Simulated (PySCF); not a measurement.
# Substituent chemical shifts

Parent skeleton `[CH3:1][SiH2:2][SiH:3]([Cl:4])[CH2:5][Cl:6]`; one hydrogen on atom 1 is replaced by X. Hydrogens on one atom are averaged.

Theory: GFN2-xTB structure, NMR shieldings at PBE0/pcSseg-1/GIAO, in PySCF 2.14 (no solvent model, relativity neglected, one conformer).

δ = σ(ref) − σ, references computed at the same level: 13C (σref 186.93) and 29Si (σref 349.16) and 1H (σref 31.72) against TMS; HCl for 35Cl (σref 949.78).

Task: Give δ (ppm) for X = Cl, CN, OSiH3, C(S)CH3, CHCl2.

Result: 
| X | SMILES | C1 | Si2 | Si3 | Cl4 | C5 | Cl6 | H(C1) | H(Si2) | H(Si3) |
| --- | --- | --- | --- | --- | --- | --- | --- | --- | --- | --- |
| Cl | ClC[SiH2][Si@@H](Cl)CCl | 30.2 | -73.3 | -12.6 | -47.4 | 36.2 | 12.3 | 3.35 | 4.21 | 5.21 |
| CN | N#CC[SiH2][Si@H](Cl)CCl | -5.5 | -75.7 | -13.6 | -43.4 | 34.7 | 9.7 | 1.82 | 4.22 | 5.27 |
| OSiH3 | [SiH3]OC[SiH2][Si@H](Cl)CCl | 53.4 | -52.4 | -13.2 | -31.5 | 35.1 | 8.4 | 3.84 | 4.48 | 5.39 |
| C(S)CH3 | CC(=S)C[SiH2][Si@@H](Cl)CCl | 47.4 | -68.6 | -12.6 | -26.0 | 35.0 | 8.5 | 3.67 | 4.23 | 5.23 |
| CHCl2 | ClC[Si@H](Cl)[SiH2]CC(Cl)Cl | 29.4 | -72.3 | -9.0 | -37.9 | 36.2 | 4.6 | 2.02 | 3.94 | 5.29 |

Task: Which position responds most, and to which substituents?

Result: C1: from -5.5 ppm with CN to 53.4 ppm with OSiH3.

Run times: 5 timed runs behind this (PBE0/pcSseg-1 NMR shielding; inputs of 14 to 19 atoms) took 55 s to 2.4 min of wall time each (median 75 s), on one thread of Arm Neoverse N1 or Arm Neoverse V1. The hosts were shared with other jobs.
